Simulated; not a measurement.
Input (PBE-QIDH/def2-TZVPD):

Input:
```yaml
crystal:
  periodic: [false, false, false]
  atoms:
    - {symbol: C, position_ang: [1.40089610, -0.12771822, -0.08619572]}
    - {symbol: C, position_ang: [0.22142190, -0.01764924, -0.01156384]}
    - {symbol: O, position_ang: [-1.12368377, 0.14763239, 0.10582275]}
    - {symbol: H, position_ang: [2.46176120, -0.23306503, -0.15847468]}
    - {symbol: H, position_ang: [-1.61110123, -0.55826995, 0.59022957]}
    - {symbol: H, position_ang: [-1.59509782, 0.48248062, -0.69177949]}
basis:
  gaussian:
    orbitals: def2-TZVPD
hamiltonian:
  xc: {name: PBE-QIDH}
total_charge: 1
magnetization: {spin_polarized: false}
correlation: {electrons: outside_noble_gas}
```

Output:

```
WARN dft: RAYON_NUM_THREADS=1 ignored (pool sized by the plan → 1); use --threads N
Functional definition: PBE-QIDH
integrals: 0.12 GiB planned
943 factors; integrals over basis functions are off by at most 1.3e-3 eV
mean field: 0.48 GiB planned
mean field evaluation 1: about -4143.4463 eV, gradient 5.1e1 eV
mean field evaluation 2: about -4143.4480 eV, gradient 5.1e1 eV
mean field evaluation 4: about -4148.2795 eV, gradient 3.8e0 eV
mean field evaluation 8: about -4148.3080 eV, gradient 4.8e-1 eV
mean field evaluation 16: about -4148.3086 eV, gradient 6.5e-5 eV
mean field -4148.30858992 eV, -152.4475288549 hartree, gradient 1.3e-6 eV, S^2 0.000000; 0 other end points of the search recorded, 0 dependent functions left out
3 core orbitals not correlated
reference -4148.30859918 eV, -152.4475291954 hartree; 8, 8 occupied and 130, 130 virtual orbitals, 943 factors
second order -16.25311182 eV of doubles, -0.00000000 eV of singles
Total energy: -4153.72630312 eV, -152.6466261430 hartree
```
